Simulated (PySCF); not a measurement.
Record of a relaxation.

Compound: Au(NCMe)(SH), C2H4AuNS (singlet state).
Bonds: Au1–N2, Au1–S8, N2–C3, C3–C4. Hydrogens: H5, H6, H7 on C4; H9 on S8.

Method: PBE0-D3(BJ)/def2-SVP geometry optimisation, gas phase, def2 core potentials past Kr in PySCF; density fitting, grid level 1; the optimiser is geomeTRIC in internal coordinates, started from a GFN2-xTB structure with every atom displaced at random (about 0.03 Å). The frame can shift and turn from step to step; on so coarse a grid that alone can change the energy by a few meV, and forces under 0.02 eV/Å are noise.

Step 0: E = -18144.3356 eV, largest atomic force 7.530 eV/Å
```
atom  x, y, z in Å  |  force x, y, z in eV/Å
Au1     0.145   -0.037   -2.153   -0.119   0.294  -1.453
N2      0.079    0.017   -0.229   -0.150  -0.279  -2.186
C3      0.061    0.039    0.900    1.069   0.186   3.677
C4      0.247    0.066    2.340   -7.090  -1.971  -1.593
H5      1.038    0.551    2.661    4.627   2.601   1.564
H6      0.136   -0.949    2.719    0.431  -0.347   0.184
H7     -0.703    0.577    2.728    1.202  -0.338  -0.158
S8      0.183    0.101   -4.427   -0.006  -0.162   0.056
H9     -1.053   -0.435   -4.565    0.035   0.015  -0.092
```

Step 1: E = -18144.8706 eV, largest atomic force 0.808 eV/Å
```
atom  x, y, z in Å  |  force x, y, z in eV/Å
Au1     0.128    0.001   -2.225   -0.071   0.124  -0.312
N2      0.100    0.024   -0.216   -0.076  -0.085   0.184
C3      0.086    0.040    0.938    0.356   0.072   0.035
C4      0.179    0.060    2.384   -0.793  -0.117  -0.099
H5      1.091    0.571    2.705    0.166  -0.019   0.050
H6      0.130   -0.972    2.763    0.254  -0.009   0.038
H7     -0.702    0.578    2.801    0.146   0.093  -0.044
S8      0.177    0.080   -4.504    0.007  -0.062   0.174
H9     -1.056   -0.452   -4.672    0.011   0.002  -0.026
```

Step 2: E = -18144.8905 eV, largest atomic force 0.155 eV/Å
```
atom  x, y, z in Å  |  force x, y, z in eV/Å
Au1     0.123    0.022   -2.235   -0.029   0.047  -0.058
N2      0.118    0.031   -0.214   -0.049  -0.024   0.132
C3      0.109    0.042    0.940    0.129   0.006  -0.087
C4      0.159    0.054    2.387   -0.128  -0.051  -0.030
H5      1.081    0.555    2.715   -0.001  -0.027   0.034
H6      0.139   -0.977    2.769    0.069   0.019   0.001
H7     -0.710    0.590    2.795    0.002   0.052  -0.011
S8      0.173    0.072   -4.504    0.006  -0.022   0.032
H9     -1.059   -0.459   -4.679    0.001  -0.001  -0.014
```

Step 3: E = -18144.8934 eV, largest atomic force 0.053 eV/Å
```
atom  x, y, z in Å  |  force x, y, z in eV/Å
Au1     0.120    0.034   -2.239   -0.006   0.003   0.015
N2      0.133    0.035   -0.213   -0.033   0.007   0.014
C3      0.129    0.043    0.941    0.048  -0.012  -0.019
C4      0.153    0.051    2.388    0.044   0.018   0.010
H5      1.072    0.547    2.735   -0.035  -0.011  -0.001
H6      0.139   -0.980    2.771   -0.014   0.000  -0.004
H7     -0.718    0.595    2.781   -0.008  -0.003  -0.007
S8      0.168    0.068   -4.505    0.001  -0.004  -0.006
H9     -1.064   -0.463   -4.685    0.002   0.001  -0.001
```

Step 4: E = -18144.8938 eV, largest atomic force 0.041 eV/Å
```
atom  x, y, z in Å  |  force x, y, z in eV/Å
Au1     0.120    0.037   -2.239    0.002  -0.005   0.014
N2      0.140    0.037   -0.213   -0.023   0.011  -0.013
C3      0.138    0.044    0.941    0.028  -0.010   0.000
C4      0.153    0.050    2.388    0.036   0.015   0.012
H5      1.068    0.546    2.745   -0.018  -0.004  -0.006
H6      0.136   -0.981    2.770   -0.016  -0.002  -0.002
H7     -0.721    0.595    2.772   -0.010  -0.006   0.000
S8      0.165    0.067   -4.506    0.001   0.001  -0.005
H9     -1.066   -0.465   -4.685    0.000   0.000   0.001
```

Step 5: E = -18144.8940 eV, largest atomic force under 0.02 eV/Å
```
atom  x, y, z in Å  |  force x, y, z in eV/Å
Au1     0.122    0.038   -2.238    0.006  -0.006   0.003
N2      0.145    0.040   -0.213   -0.010   0.010  -0.012
C3      0.148    0.045    0.940    0.008  -0.006   0.008
C4      0.153    0.050    2.387    0.000   0.004   0.003
H5      1.064    0.546    2.754    0.002   0.001  -0.002
H6      0.130   -0.982    2.768   -0.004  -0.001   0.000
H7     -0.725    0.593    2.765   -0.001  -0.004   0.000
S8      0.164    0.066   -4.506   -0.001   0.001  -0.001
H9     -1.068   -0.466   -4.683    0.000   0.000   0.001
```

**Question.** Summarise the path.

**Answer.** The energy falls by 0.5584 eV from step 0 to step 5; nine tenths of that is first reached at step 1. It falls at every step. The largest force goes from 7.530 to under 0.02 eV/Å. Among the bonds C4–H5 changes most, from 0.982 to 1.100 Å; the atoms move by 0.092 Å rms after alignment.

**Question.** Follow the three bonds and two angles with the largest change from start to end.

**Answer.** 
```tsv
step	E above end (eV)	largest force (eV/Å)	C4–H5 (Å)	Au1–N2 (Å)	C4–H7 (Å)	N2–C3–C4 (°)	H6–C4–H7 (°)
0	0.5584	7.530	0.982	1.926	1.146	171.7	102.3
1	0.0234	0.808	1.094	2.009	1.104	175.6	106.0
2	0.0035	0.155	1.099	2.021	1.099	177.5	108.3
3	0.0006	0.053	1.101	2.026	1.099	178.8	109.2
4	0.0002	0.041	1.100	2.026	1.099	179.4	109.3
5	0.0000	under 0.02	1.100	2.026	1.100	179.9	109.1
```

The cost below is that of the whole optimisation. Hardware: one thread, Intel Xeon 6975P-C (x86_64), no GPU, on a shared host. Cost: 23 s wall, 0.47 GiB resident at most.
